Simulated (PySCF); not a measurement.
Bonds (- single, = double, # triple, : aromatic): C1-O2, O2-C3, C3=C4, C4-C5, C5-C6, C5-C7. C1 carries H8, H9, H10; C3 carries H11; C4 carries H12; C5 carries H13; C6 carries H14, H15, H16; C7 carries H17, H18, H19. Stereochemistry as in CO/C=C/C(C)C.

- geometry: PBE0-D3(BJ)/def2-SVP
- spin–spin couplings from B3LYP/pcJ-1 (without the spin–dipole term)
- σ from GIAO-CAM-B3LYP/pcSseg-1
- program: PySCF 2.14
- no solvent model, averaged over atoms made equivalent by symmetry, fast rotation or ring inversion, non-relativistic, single conformer

Problem. Predict the 2D correlation tables (HSQC, COSY, HMBC).

Solution. 

HSQC (one-bond C–H):
```tsv
δH	δC	$^{1}J$(C,H) (Hz)
6.50 (H11)	157.0 (C3)	188
4.23 (H12)	115.2 (C4)	158
3.41 (H8/H9/H10)	54.7 (C1)	148
1.77 (H13)	32.4 (C5)	129
1.02 (H14/H15/H16/H17/H18/H19)	27.2 (C6/C7)	132
```

COSY cross peaks (|J| ≥ 2 Hz):
```tsv
δH	δH	abs. J (Hz)	bonds
6.50 (H11)	4.23 (H12)	13.7	3
4.23 (H12)	1.77 (H13)	11.0	3
1.77 (H13)	1.02 (H14/H15/H16/H17/H18/H19)	7.4	3
```

HMBC (two and three bonds, |J| ≥ 2.5 Hz):
```tsv
δH	δC [abs. J in Hz]
6.50 (H11)	115.2 (C4) [9.1], 54.7 (C1) [9.0], 32.4 (C5) [4.9]
4.23 (H12)	32.4 (C5) [2.6], 27.2 (C6/C7) [2.9]
3.41 (H8/H9/H10)	157.0 (C3) [4.6]
1.77 (H13)	157.0 (C3) [7.4], 115.2 (C4) [4.1], 27.2 (C6/C7) [3.1]
1.02 (H14/H15/H16/H17/H18/H19)	115.2 (C4) [5.3], 32.4 (C5) [3.2], 27.2 (C6/C7) [5.6]
```

Chemical shifts δ = σref − σ; $^{1}$H (σ = 31.33 ppm), $^{13}$C (σ = 182.45 ppm) vs TMS, all at this level.

Short H···H contacts in this conformer between protons four or more bonds apart (candidates for NOE cross peaks, intensity ∝ r⁻⁶): H11···H13 2.34 Å, H9···H12 2.36 Å, H12···H17 2.68 Å.

Unscaled 3J(H,H) at this level run about 10 % above measured values. Shifts are as computed, not scaled to solution data. Of 1211 compounds with measured shifts, 218 miss one by over three times the rms of a fit or turn the order of signals round; such compounds aren't used in these exercises. Couplings across =CH–CH2 type bonds come from one rotamer and its mirror image, and can be 1–2 Hz further off. Vicinal couplings across rotatable single bonds and in flexible rings belong to the one computed conformer; a conformer average would change them.

Wall time of the runs with 19 atoms in the input: CAM-B3LYP/pcSseg-1 NMR shielding, 20 s; B3LYP/pcJ-1 indirect spin-spin coupling, 56 s. They ran on one thread (processor not recorded). Each time covers all that its run computed.
